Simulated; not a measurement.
Question: Species: Bk3+. Configuration: [Rn] 5f5 7s1 7p2 (not the ground configuration). All-electron calculation, scalar-relativistic Kohn-Sham, PBE, spin-polarised, spherical densities, point nucleus; open shells are filled with parallel spins first (spin-orbit coupling, left out, can overturn this in heavy ions). Program: a radial shooting solver on a logarithmic mesh with Libxc functionals. Some entries of the table are withheld. Estimate them.

orbital,occ.,eigenvalue (eV),<r^2> (bohr^2)
1s up,1,-132428.2,0.0002237
1s down,1,-132428.2,0.0002237
2s up,1,-25320.71,0.003321
2s down,1,-25320.67,0.003321
2p up,3,-20596.24,0.003069
2p down,3,-20596.19,0.003069
3s up,1,-6544.020,0.02130
3s down,1,-6543.243,0.02130
3p up,3,-5250.305,0.02341
3p down,3,-5249.482,0.02340
3d up,5,-4226.582,0.01959
3d down,5,-4225.931,0.01958
4s up,1,-1760.698,0.09717
4s down,1,-1760.184,0.09718
4p up,3,-1339.401,0.1153
4p down,3,-1338.969,0.1153
4d up,5,-949.8661,0.1250
4d down,5,-949.3813,0.1249
4f up,7,-548.7673,0.1202
4f down,7,-548.0073,0.1201
5s up,1,-444.3702,0.4022
5s down,1,-441.9334,0.4004
5p up,3,-310.6749,0.5144
5p down,3,-307.5579,0.5119
5d up,5,-178.7440,0.6887
5d down,5,-175.0812,0.6861
6s up,1,-103.9280,1.761
6s down,1,-100.6306,1.786
6p up,3,-68.1354,2.542
6p down,3,-65.5968,2.578
5f up,5,(1),1.281
5f down,0,(2),1.307
7s up,1,-31.7835,8.249
7s down,0,-29.3342,8.079
7p up,2,-23.1140,11.98

Answer: 
(1) 5f up eigenvalue (eV): -56.0956
(2) 5f down eigenvalue (eV): -52.3564

Timing: the calculation behind this needed 0.42 s of wall time on one thread (processor not recorded).
